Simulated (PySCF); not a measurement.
Isomers C6H13N3Si:

A. `InChI=1S/C6H13N3Si/c1-5-6(8-9-7-5)10(2,3)4/h1-4H3,(H,7,8,9)`
B. `CC(C)(C)n1nncc1[SiH3]`
C. `Cn1cc([Si](C)(C)C)nn1`

Spectrum 1. ¹³C{¹H} NMR (computed): δ 150.8 (CH), 126.1 (C), 58.1 (C), 32.4 (CH3).

Spectrum 2. ¹³C{¹H} NMR (computed): δ 150.6 (C), 135.5 (CH), 35.6 (CH3), -0.3 (CH3).

Spectrum 3. ¹³C{¹H} NMR (computed): δ 154.2 (C), 147.4 (C), 14.1 (CH3), -1.1 (CH3).

Averaged over atoms made equivalent by symmetry, fast rotation or ring inversion, one conformer, gas phase, no relativistic terms. Geometry: GFN2-xTB; σ from GIAO-PBE0/pcSseg-1; PySCF.

Chemical shifts δ = σref − σ; ¹³C against TMS, all at this level. Shifts are as computed. Against solution values, carbons near 30 ppm lie about +3 ppm off and those near 130 ppm about +5 ppm. Of 1211 compounds with measured shifts, 218 miss one by over three times the rms of a fit or turn the order of signals round; such compounds aren't used in these exercises.

Question: Which spectrum belongs to which compound?

Answer: 1–B, 2–C, 3–A.

- Spectrum 1 (B): 4 ¹³C signals; δC 150.8 is an aromatic CH next to a ring nitrogen; δC 58.1 is a fully substituted sp3 carbon bonded to N.
- Spectrum 2 (C): 4 ¹³C signals; δC 35.6 is a methyl carbon bonded to N; δC -0.3 is a methyl carbon bonded to Si.
- Spectrum 3 (A): 4 ¹³C signals; δC 14.1 is a methyl carbon on an aromatic ring; δC -1.1 is a methyl carbon bonded to Si.

Run times: 3 timed runs behind this (PBE0/pcSseg-1 NMR shielding; inputs of 23 atoms) took 55 s to 4 min of wall time each, on one thread of Arm Neoverse V1 (where recorded). Some hosts were shared with other jobs.
